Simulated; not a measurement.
Results of a calculation; reference values are marked as such.
Ag3+, 44 electrons, occupied as [Ar] 3d10 4s2 4p5 4d8 5s1 (not the ground configuration). Code: a radial shooting solver on a logarithmic mesh with Libxc functionals. Model: non-relativistic Kohn-Sham, TPSS, spin-polarised, spherical densities, point nucleus; open shells are filled with parallel spins first (spin-orbit coupling, left out, can overturn this in heavy ions); meta-GGA in the generalised Kohn-Sham scheme; relativity is left out, which matters for an element this heavy.

Normalised radial functions P(r) = r R(r), r in bohr:

r         4p down  4d down    5p up
0.00252    0.0029   0.0000   0.0011
0.003851   0.0066   0.0001   0.0024
0.005931   0.0149   0.0002   0.0055
0.009063   0.0324   0.0007   0.0119
0.01385    0.0674   0.0022   0.0248
0.02133    0.1338   0.0073   0.0492
0.0326     0.2374   0.0219   0.0873
0.04981    0.3591   0.0608   0.1319
0.07673    0.4050   0.1517   0.1482
0.1172     0.2024   0.3096   0.0724
0.1806    -0.2982   0.4825  -0.1124
0.276     -0.6297   0.4588  -0.2269
0.4217    -0.1432   0.0244  -0.0280
0.6495     0.8601  -0.6670   0.3240
0.9925     1.1138  -0.9920   0.2242
1.517      0.5503  -0.7208  -0.3598
2.336      0.1032  -0.2737  -0.7191
3.57       0.0059  -0.0475  -0.4572
5.499      0.0001  -0.0022  -0.0979
8.402      0.0000  0.0000  -0.0048

4p down: eigenvalue -100.28 eV, 2 radial nodes at r = 0.142, 0.449 bohr, <r> = 0.988 bohr, 90 % of the charge inside 1.45 bohr. 4d down: eigenvalue -48.261 eV, 1 radial node at r = 0.429 bohr, <r> = 1.20 bohr, 90 % of the charge inside 1.85 bohr. 5p up (empty): eigenvalue -25.635 eV, 3 radial nodes at r = 0.142, 0.436, 1.19 bohr, <r> = 2.64 bohr, 90 % of the charge inside 3.80 bohr.

The run behind this needed 0.15 s (wall time) on one thread of AMD EPYC 7R43. The host was shared with other jobs.
